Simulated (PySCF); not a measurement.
Job file and geometry (Å, from GFN2-xTB) of an NMR shielding run on SMILES [NH2][GeH2][S][SiH3], GeH7NSSi, GIAO PBE0/pcSseg-1 NMR shielding, non-relativistic, gas phase in PySCF; density fitting, a coarse starting grid and PySCF grid level 2 are the driver's defaults:

```
$ OMP_NUM_THREADS=1 python probes_run.py task.json out

{"job": {"kind": "nmr", "xc": "PBE0", "basis": "pcSseg-1"}, "charge": 0, "multiplicity": 1}
N     -1.527481     0.733194    -0.693916
Ge    -1.133497    -0.583069     0.500045
S      0.769397    -0.060490     1.469953
Si     2.044421     0.046249    -0.258355
H     -1.511632     1.678549    -0.334800
H     -2.378327     0.611968    -1.224402
H     -2.139190    -0.787784     1.618340
H     -1.049368    -1.838476    -0.335610
H      1.948468    -1.215865    -0.986162
H      3.349150     0.248130     0.350720
H      1.633482     1.170265    -1.091855
```

Problem. Write the output of this run.

Solution. 
```
coarse grid: 42568 points
cycle   1  E = -2822.7650430860  dE = -5.167e-01  |g| = 9.561e-01  |ddm| = 3.078e+00
cycle   2  E = -2822.7001760307  dE =  6.487e-02  |g| = 1.080e+00  |ddm| = 1.198e+00
cycle   3  E = -2822.8479823986  dE = -1.478e-01  |g| = 1.267e-01  |ddm| = 7.847e-01
cycle   4  E = -2822.8509698198  dE = -2.987e-03  |g| = 5.264e-02  |ddm| = 1.283e-01
cycle   5  E = -2822.8514753170  dE = -5.055e-04  |g| = 7.327e-03  |ddm| = 4.360e-02
cycle   6  E = -2822.8514883537  dE = -1.304e-05  |g| = 1.912e-03  |ddm| = 1.140e-02
cycle   7  E = -2822.8514895526  dE = -1.199e-06  |g| = 3.017e-04  |ddm| = 3.094e-03
final grid: 85312 points
cycle   8  E = -2822.8515197464  dE = -3.562e-08  |g| = 2.930e-04  |ddm| = 1.545e-03
cycle   9  E = -2822.8515197372  dE =  9.182e-09  |g| = 3.543e-04  |ddm| = 8.223e-04
cycle  10  E = -2822.8515197720  dE = -3.488e-08  |g| = 4.628e-05  |ddm| = 4.400e-04
cycle  11  E = -2822.8515197725  dE = -4.011e-10  |g| = 7.327e-06  |ddm| = 4.097e-05
converged SCF energy = -2822.8515197725

GIAO shielding tensors (ppm)
atom      isotropic    diamagn.    paramagn.     s11        s22        s33       span
  0 N      256.867     318.232     -61.365    209.603    258.930    302.067     92.464
  1 Ge    1345.784    2757.095   -1411.310   1226.677   1340.542   1470.135    243.457
  2 S      816.893    1059.708    -242.816    730.325    834.827    885.526    155.201
  3 Si     403.393     878.876    -475.483    363.273    396.527    450.379     87.106
  4 H       31.837      31.987      -0.150     23.825     28.735     42.950     19.124
  5 H       31.834      30.598       1.236     23.255     26.685     45.562     22.307
  6 H       25.978      28.576      -2.598     18.560     20.799     38.573     20.013
  7 H       26.548      29.641      -3.093     20.444     21.274     37.926     17.482
  8 H       26.993      29.013      -2.020     22.969     25.080     32.929      9.961
  9 H       26.998      28.384      -1.386     22.938     24.483     33.573     10.635
 10 H       26.721      29.215      -2.494     21.913     25.798     32.451     10.538
```

Relativistic effects, spin–orbit coupling among them, are left out; they matter for Ge and for the light atoms bonded to it.

Size and cost of the density-fitted run: 141 basis functions, 35 s wall time on 1 thread of an Arm Neoverse N1, shared host; peak memory 0.67 GiB.
